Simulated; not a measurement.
Rf+, configuration [Rn] 5f14 6d1 7s2.

Method: Dirac Kohn-Sham, PBE, spin-unpolarised, spherical densities, point nucleus; open shells fill j = l - 1/2 first; computed with a radial shooting solver on a logarithmic mesh with Libxc functionals.

Energy parts (eV):
part                       energy
total                 -1055223.99
kinetic                1416157.92
electron-nucleus      -2839264.56
Hartree                 384390.62
exchange-correlation    -16507.97

Orbitals (lengths in bohr, moments of r in powers of bohr):
orbital  occ.  eigenvalue (eV)   <1/r>
1s1/2       2        -157793.1   158.3
2s1/2       2        -30961.92   41.24
2p1/2       2        -29938.41   40.98
2p3/2       4        -22727.89   26.31
3s1/2       2        -8113.217   14.67
3p1/2       2        -7654.460   14.52
3p3/2       4        -5940.115   10.61
3d3/2       4        -5263.206   10.51
3d5/2       6        -4945.842   9.847
4s1/2       2        -2216.289   6.267
4p1/2       2        -2003.709   6.135
4p3/2       4        -1530.175   4.802
4d3/2       4        -1208.654   4.632
4d5/2       6        -1127.010   4.396
4f5/2       6        -703.4670   4.168
4f7/2       8        -680.2702   4.079
5s1/2       2        -530.8182   2.859
5p1/2       2        -441.5186   2.738
5p3/2       4        -314.6809   2.222
5d3/2       4        -187.5434   2.005
5d5/2       6        -169.0888   1.908
6s1/2       2         -85.1680   1.196
6p1/2       2         -57.5652   1.069
6p3/2       4         -37.0014  0.8441
5f5/2       6         -26.8529   1.427
5f7/2       8         -23.8706   1.383
7s1/2       2         -12.4062  0.4150
6d3/2       1          -9.9021  0.5430
6d5/2       0          -8.8082  0.5025

The highest occupied level is 6d3/2 at -9.902 eV. For comparison, the ionisation energy in NIST's Atomic Spectra Database is 14.35 eV (theoretical). In exact Kohn-Sham theory the highest level is minus the ionisation energy, but local and semilocal functionals leave it too shallow, through self-interaction and a potential that decays too fast; potentials with the right tail come closer. Summed over all electrons, <r^2> = 71.25 bohr^2, which gives a Langevin (diamagnetic) susceptibility term of -56.4 x 10^-6 cm^3/mol.

Beside tabulated values, note that spin-unpolarised runs miss the spin-polarisation part of the exchange energy of open shells.

Time and hardware: the calculation behind this took 0.32 s of wall time on one thread (processor not recorded).
